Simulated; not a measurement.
Reactions of `[SiH3][O][Ga]([Br])[Br]`.

Computed with an electronic-structure code on PBE0-D4/def2-TZVP structures; ΔE is electronic, products minus reactants. CCSD(T)/CBS adds triple-zeta CCSD(T) − MP2 to the extrapolated MP2 energy (def2 sets, frozen cores). This one scheme is used for every species. Functionals use def2-TZVPP. Elements past krypton have def2 core potentials. For Br, Cd, Ga outer-core shells are correlated without core-valence functions, which leaves a few kJ/mol of doubt a bond. Scalar relativity is left out up to krypton. One conformer a species, not always the lowest.

| reaction | CCSD(T)/CBS(def2) (kJ/mol) |
| --- | --- |
| `[SiH3][O][Ga]([Br])[Br]` + `B[SiH](C)[SiH3]` → `[CH3][Ga]([Br])[Br]` + `B[SiH]([SiH3])O[SiH3]` | -38 |
| `[SiH3][O][Ga]([Br])[Br]` + `BN` → `[NH2][Ga]([Br])[Br]` + `BO[SiH3]` | 29 |
| `[SiH3][O][Ga]([Br])[Br]` + `N[SiH](O)F` → `O[SiH](F)N[SiH3]` + `[OH][Ga]([Br])[Br]` | 46 |
| `[SiH3][O][Ga]([Br])[Br]` + `[SiH3]S[SiH2]S` → `[SiH3]S[SiH2]S[SiH3]` + `[OH][Ga]([Br])[Br]` | ? |
| `[SiH3][O][Ga]([Br])[Br]` + `C[O][AlH2]` → `[AlH2][O]C[SiH3]` + `[OH][Ga]([Br])[Br]` | ? |
| `[SiH3][O][Ga]([Br])[Br]` + `CC(C)[O][Cd][NH2]` → `CC(C)[O][Ga]([Br])[O][SiH3]` + `[NH2][Cd][Br]` | -77 |
| `[SiH3][O][Ga]([Br])[Br]` + `O[SiH2]F` → `F[SiH2]O[SiH3]` + `[OH][Ga]([Br])[Br]` | -4 |
| `[SiH3][O][Ga]([Br])[Br]` + `[F][Al]([F])[Cl]` → `[Cl][Ga]([Br])[Br]` + `[F][Al]([F])[O][SiH3]` | -40 |
| `[SiH3][O][Ga]([Br])[Br]` + `OC(O)=S` → `[OH][Ga]([Br])[Br]` + `OC(=S)O[SiH3]` | ? |
| `[SiH3][O][Ga]([Br])[Br]` + `C=CNC` → `C=CN(C)[SiH3]` + `[OH][Ga]([Br])[Br]` | 42 |

Q: Fill in the missing values. (An estimate is asked.)

A: The calculation gave: `[SiH3][O][Ga]([Br])[Br]` + `[SiH3]S[SiH2]S` → `[SiH3]S[SiH2]S[SiH3]` + `[OH][Ga]([Br])[Br]`: +28.1 kJ/mol; `[SiH3][O][Ga]([Br])[Br]` + `C[O][AlH2]` → `[AlH2][O]C[SiH3]` + `[OH][Ga]([Br])[Br]`: +115.9 kJ/mol; `[SiH3][O][Ga]([Br])[Br]` + `OC(O)=S` → `[OH][Ga]([Br])[Br]` + `OC(=S)O[SiH3]`: +2.8 kJ/mol.

Largest T1 diagnostic: 0.016, for `OC(O)=S`.

Wall times of runs on species here (4 to 18 atoms): PBE0-D4/def2-TZVPP single point (26 runs), 0.65 to 13 s each on 2 to 4 threads, plus one NVIDIA H100 GPU for 3 of the runs; PBE0-D4/def2-TZVP vibrational analysis (20 runs), 9 s to 3.8 min each on 2 to 4 threads, plus one NVIDIA H100 GPU for 3 of the runs. They ran on various AMD EPYC, Arm Neoverse and Intel Xeon processors (where recorded). Some hosts and some GPUs were shared, and the program was a development build.
